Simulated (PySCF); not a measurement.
A PySCF script (with the pyscf-properties extension) for the NMR shieldings of `InChI=1S/C9H10O2/c1-2-11-9(10)8-6-4-3-5-7-8/h3-7H,2H2,1H3`, on a GFN2-xTB geometry:

```python
import basis_set_exchange as bse
import numpy as np
from pyscf import gto, dft
from pyscf.prop import nmr

atoms = """
C     3.476199    0.275643   -0.375662
C     2.717048    0.399731    0.938076
O     1.316207    0.548981    0.715508
C     0.615096   -0.572416    0.495294
O     1.099637   -1.678310    0.515855
C    -0.817034   -0.296453    0.223637
C    -1.643371   -1.366404   -0.111898
C    -2.979140   -1.149516   -0.390921
C    -3.498012    0.134404   -0.333342
C    -2.679778    1.201134    0.004365
C    -1.341900    0.991772    0.282062
H     3.174115   -0.631260   -0.893745
H     4.543177    0.229324   -0.177877
H     3.267176    1.131768   -1.012662
H     3.015183    1.298686    1.481862
H     2.887645   -0.486290    1.558721
H    -1.215579   -2.356884   -0.151143
H    -3.617584   -1.979421   -0.654946
H    -4.541705    0.304871   -0.553662
H    -3.087195    2.200267    0.049938
H    -0.699107    1.817316    0.544772
"""
names = dict.fromkeys(["C", "O", "H"], "pcSseg-1")
basis = {el: gto.basis.parse(bse.get_basis(n, elements=[el], fmt="nwchem")) for el, n in names.items()}
mol = gto.M(atom=atoms, basis=basis, charge=0, verbose=0)
mf = dft.RKS(mol, xc="PBE0")
mf.grids.level = 2
mf.grids.alignment = dft.numint.BLKSIZE   # the property module wants whole blocks of grid points
mf.conv_tol = 1e-9
mf.kernel()

calc = nmr.RKS(mf)   # GIAO
C = mf.mo_coeff
Co = C[:, mf.mo_occ > 0]
resp = mf.gen_response(singlet=True, hermi=2)
def vind(x):   # induced exchange potential for any number of trial vectors
    d = np.einsum("pi,xij,qj->xpq", C, 2 * x.reshape(-1, C.shape[1], Co.shape[1]), Co, optimize=True)
    return np.einsum("xpq,pi,qj->xij", resp(d - d.transpose(0, 2, 1)), C, Co, optimize=True).ravel()
mo1, _ = nmr.rhf.solve_mo1(calc, with_cphf=vind)
sigma = calc.kernel(mo1)
for i, s in enumerate(sigma):   # ppm
    print("%2d %-2s %9.2f" % (i, mol.atom_pure_symbol(i), np.trace(s) / 3))
```

Problem. What does it print?

Solution. 
```
 0 C     170.27
 1 C     123.73
 2 O     131.36
 3 C      14.63
 4 O     -71.21
 5 C      51.58
 6 C      49.30
 7 C      53.24
 8 C      48.16
 9 C      53.61
10 C      50.92
11 H      29.76
12 H      30.75
13 H      30.42
14 H      27.62
15 H      26.42
16 H      23.06
17 H      23.92
18 H      23.90
19 H      24.01
20 H      23.23
```

These numbers come from an equivalent density-fitted implementation of the same equations, which agrees with the script to about 0.01 ppm for H and up to a few tenths of a ppm for heavy atoms, so last digits may differ.

Problem. Turn these shieldings into chemical shifts. δ = σ(ref) − σ, references computed at the same level: ¹³C (σref 186.93), ¹H (σref 31.72) vs TMS; ¹⁷O (σref 336.08) vs H2O.

Solution. Averaging equivalent atoms: C 3: 172.3; C 8: 138.8; C 6/10: 136.8; C 5: 135.3; C 7/9: 133.5; C 1: 63.2; C 0: 16.7; O 4: 407.3; O 2: 204.7; H 16/20: 8.58; H 18: 7.82; H 17/19: 7.75; H 14/15: 4.70; H 11/12/13: 1.41 ppm. Unscaled 17O shifts of doubly bonded oxygen tend to come out too high, by tens of ppm or more. Experimental scales use liquid or dissolved standards, which lie at an offset from isolated H2O (liquid H2O: subtract about 36 ppm).

Size and cost of the density-fitted run: 237 basis functions, about 50 core-seconds.
